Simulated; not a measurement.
C3H4BrF (`FC/C=C/Br`). The species carries charge 0 and has multiplicity 1. The geometry is a stationary point of PBE0-D4/def2-TZVP. It is one conformer, not always the lowest.

```xyz
9

F     0.569   -1.008    1.872
C     0.601   -0.898    0.491
C     0.190    0.469    0.075
C    -0.848    0.670   -0.718
Br   -1.386    2.365   -1.314
H     1.628   -1.110    0.176
H    -0.064   -1.659    0.073
H     0.783    1.301    0.441
H    -1.473   -0.130   -1.097
```

Question: What is the dipole moment at B3LYP/def2-TZVPP? (An estimate is asked.)

Answer: the program gave: 1.62 D, with components (0.44, -0.84, -1.32) D in this frame, pointing from negative to positive charge.

Question: And with PBE, r2SCAN, ωB97M-V? (Estimate.)

Answer: The calculation gave: PBE 1.51 D, r2SCAN 1.59 D, ωB97M-V 1.63 D.

Question: Give the Mulliken charges with B3LYP, r2SCAN, ωB97M-V in def2-TZVPP. (An estimate is asked.)

Answer: Computed: 
| atom | B3LYP | r2SCAN | ωB97M-V |
| --- | --- | --- | --- |
| F1 | -0.24 | -0.24 | -0.23 |
| C2 | 0.12 | 0.21 | 0.07 |
| C3 | -0.14 | -0.14 | -0.13 |
| C4 | -0.08 | -0.04 | -0.10 |
| Br5 | -0.04 | -0.05 | -0.02 |
| H6 | 0.08 | 0.04 | 0.09 |
| H7 | 0.07 | 0.03 | 0.08 |
| H8 | 0.12 | 0.09 | 0.12 |
| H9 | 0.12 | 0.09 | 0.12 |

B3LYP here is the variant with VWN-RPA as its local correlation; programs differ in this.

Wall-clock times of runs on this molecule (9 atoms): PBE0-D4/def2-TZVPP single point, 2.6 s; B97M-V/def2-TZVPP single point, 6.5 s; wB97M-V/def2-TZVPP single point, 8 s; PBE0-D4/def2-TZVP relaxation, 31 s; PBE0-D4/def2-TZVP vibrational analysis, 1.9 min. They ran on 4 threads of AMD EPYC 7B13. The hosts were shared, and the program was a development build.
